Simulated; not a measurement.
Reactions of `CB(N)[SiH3]`.

Isolated molecules relaxed with PBE0-D4/def2-TZVP; ΔE leaves out vibrations. CCSD(T)/CBS is the MP2 limit (def2-TZVPP, def2-QZVPP) plus CCSD(T) − MP2 in def2-TZVPP, frozen cores. This one scheme is used for every species. For Se outer-core shells are correlated without core-valence functions, which leaves a few kJ/mol of doubt a bond. Scalar relativity is left out up to krypton. Each species was taken in one conformer, which may not be the lowest.

Problem. Order these by ΔE at CCSD(T)/CBS, lowest first. (Best estimate.)
A. `CB(N)[SiH3]` + `CC1=CO1` → `[SiH3]C1=CO1` + `CB(C)N`
B. `CB(N)[SiH3]` + `BCBCC` → `CCB(C)[SiH3]` + `BCBN`
C. `CB(N)[SiH3]` + `C[SiH2][AlH][OH]` → `C[SiH2][AlH][O][SiH3]` + `CBN`
D. `CB(N)[SiH3]` + `[SiH3]O[SiH2][SiH3]` → `CB(N)O[SiH3]` + `[SiH3][SiH2][SiH3]`
E. `CB(N)[SiH3]` + `FC=[Se]` → `CB(N)C=[Se]` + `F[SiH3]`
F. `CB(N)[SiH3]` + HCl → `CB(N)Cl` + SiH₄
G. `CB(N)[SiH3]` + CH₄ → `CB(C)[SiH3]` + NH₃
H. `CB(N)[SiH3]` + `[AlH2][SH]` → `[AlH2][S][SiH3]` + `CBN`

Solution. E (-224.9 kJ/mol), C (-124.7 kJ/mol), F (-109.8 kJ/mol), H (-77.9 kJ/mol), A (-69.4 kJ/mol), D (-47.1 kJ/mol), B (+5.3 kJ/mol), G (+140.7 kJ/mol).

Largest T1 diagnostic: 0.029, for `CC1=CO1`, so its coupled-cluster energy is less sure.

Wall-clock times of runs on species here (2 to 16 atoms): PBE0-D4/def2-TZVPP single point (24 runs), 0.2 to 5 s each; PBE0-D4/def2-TZVP vibrational analysis (20 runs), 1.5 s to 3.9 min each. They ran on 2 to 4 threads of various AMD EPYC, Arm Neoverse and Intel Xeon processors (where recorded). Some hosts were shared with other jobs. The program was a development build.
